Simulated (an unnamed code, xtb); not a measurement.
One start relaxed at several levels (xtb for GFN2-xTB, else the unnamed code in def2-TZVP; the unnamed code runs restricted): CH8OSi2, drawn as CO[SiH2][SiH3].

```xyz
12

O      0.6386    -1.3430     0.2992
Si     0.7771     0.0385    -0.7361
Si    -1.2549     0.8452    -1.1999
C      0.5080    -0.9016     1.6275
H      1.5948     1.0877    -0.1059
H      1.4220    -0.3670    -1.9936
H     -1.9082     1.2695     0.0471
H     -2.0601    -0.2029    -1.8442
H     -1.1287     1.9966    -2.1054
H     -0.4071    -0.2826     1.7654
H      0.4038    -1.7905     2.2828
H      1.4148    -0.3499     1.9633
```
Charge 0, spin multiplicity 1.

Bonds are judged by distance (1.2 times the sum of covalent radii, 1.32 for bridging hydrogen, 1.5 where pieces are held stiffly; atoms across a flat four-ring of two O, N, S or halogen bridges, and doubly bridged s-block atoms, are not joined).

```json
[
 {"level": "GFN2-xTB", "first stationary point": "minimum", "lowering from it (kcal/mol)": "0.0", "final structure": "same bonds", "point group": "C1", "C–O bonds (Å)": "1.390", "O–Si bonds (Å)": "1.629", "Si–Si bonds (Å)": "2.308", "lowest mode (cm⁻¹)": "42", "rough cost (core-s, shared machine)": "-"},
 {"level": "PBE", "first stationary point": "minimum", "lowering from it (kcal/mol)": "0.0", "final structure": "same bonds", "point group": "C1", "C–O bonds (Å)": "1.425", "O–Si bonds (Å)": "1.667", "Si–Si bonds (Å)": "2.362", "lowest mode (cm⁻¹)": "64", "rough cost (core-s, shared machine)": "400"},
 {"level": "PBE0", "first stationary point": "minimum", "lowering from it (kcal/mol)": "0.0", "final structure": "same bonds", "point group": "C1", "C–O bonds (Å)": "…", "O–Si bonds (Å)": "…", "Si–Si bonds (Å)": "…", "lowest mode (cm⁻¹)": "62", "rough cost (core-s, shared machine)": "800"}
]
```

Q: Estimate the withheld PBE0 entries.

A: 
- PBE0, C–O bonds (Å): 1.408
- PBE0, O–Si bonds (Å): 1.648
- PBE0, Si–Si bonds (Å): 2.353

GFN2-xTB: Another start of this set ends 47.6 kcal/mol lower at this level (C[SiH2]O[SiH3]; C1).
PBE: Another start of this set ends 43.9 kcal/mol lower at this level (C[SiH2]O[SiH3]; Cs).
PBE0: Another start of this set ends 46.7 kcal/mol lower at this level (C[SiH2]O[SiH3]; Cs).
